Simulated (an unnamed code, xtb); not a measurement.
## CH2BO2−: which of two structures lies lower

We compare a, a singlet given by its coordinates, with b, `O=CB[O-]`, a singlet. Both are isolated ions in the gas phase, relaxed with BLYP-D3(BJ)/def2-SVPD; the shapes shown needn't be the lowest conformers.

a (Å):

```xyz
6

C    -0.5960   -0.1802    0.5491
B    -1.3595    1.1697    0.6421
O    -1.7858   -0.3581    1.1476
O     0.2888   -1.0073    0.2946
H    -1.1371    1.9644    1.5530
H    -2.0171    1.5949   -0.3053
```

Close contacts (Å): C1–B2 1.55, C1–O3 1.34, C1–O4 1.24, B2–O3 1.66, B2–H5 1.23, B2–H6 1.23.

b (Å):

| atom | x (Å) | y (Å) | z (Å) |
| --- | --- | --- | --- |
| C | 0.0320 | -1.1658 | -0.4174 |
| B | -1.1927 | -0.0727 | -0.3059 |
| O | 0.0078 | -2.3136 | -0.8898 |
| O | -0.9703 | 1.0849 | 0.2430 |
| H | 1.0351 | -0.7996 | 0.0070 |
| H | -2.2839 | -0.4783 | -0.7835 |

Energies in hartree; the thermal terms are from BLYP-D3(BJ)/def2-SVPD harmonic frequencies (ideal gas, rigid rotor, one conformer each, 298.15 K, 1 atm) and include the zero-point energy:

```
                               a           b
E, CCSD(T)/def2-SVPD  −213.972090  −213.986166
    E, MP2/def2-SVPD  −213.932437  −213.944902
  E, MP2/def2-TZVPPD  −214.299857  −214.307995
   zero-point energy     0.030773     0.030548
        H(298 K) − E     0.035670     0.036125
        G(298 K) − E     0.004980     0.003329
```

Q: Correct the CCSD(T) difference for the basis set by the MP2 change, then work out ΔE, ΔE₀, ΔH and ΔG for a → b in kcal/mol (1 Eh = 627.51 kcal/mol) and the equilibrium ratio [b]/[a].

A: 1. Differences b − a: CCSD(T) −0.014076, MP2 in the small set −0.012465, MP2 in the large set −0.008138 Eh.
2. ΔE = −0.014076 + (−0.008138 − (−0.012465)) = −0.009749 Eh = −6.12 kcal/mol.
3. ΔE₀ = ΔE + ΔZPE = −0.009749 + (−0.000225) Eh = −6.26 kcal/mol.
4. ΔH = ΔE + (+0.000455) Eh = −5.83 kcal/mol.
5. ΔG = ΔE + (−0.001651) Eh = −7.15 kcal/mol, so ΔS = (ΔH − ΔG)/T = +18.5 J/(mol K).
6. kT = 0.9442 mEh, so K = [b]/[a] = exp(−ΔG/kT) = exp(+12.07) ≈ 1.8 × 10^5.

Structure b is favoured at this temperature. An error of 1 kcal/mol in ΔG would change K by a factor of 5.4. GFN2-xTB, HF/STO-3G gave ΔE the other sign. Large T1 diagnostics make the coupled-cluster value less sure. Mirror images and further conformers aren't counted.

Other levels gave ΔE = +16.0 (GFN2-xTB); +8.8 (HF/STO-3G, GFN2-xTB geometries); −3.5 (r2SCAN-D4/def2-SVPD, GFN2-xTB geometries); −8.3 (BLYP-D3(BJ)/def2-SVPD); −11.5 (HF/def2-SVPD); −7.8 (MP2/def2-SVPD); −8.8 (CCSD(T)/def2-SVPD) kcal/mol. The correlated steps freeze 4 core orbitals. Programs: unnamed code, xtb 6.7.1.

Wall-clock times with 6 atoms in the input: unnamed code (12 runs), 0.31 to 87 s each. They ran on one thread of Intel Xeon at 2.5 GHz (Skylake/Cascade Lake). The times give a sense of scale. The hosts were shared with other jobs. The unnamed code was a development build.
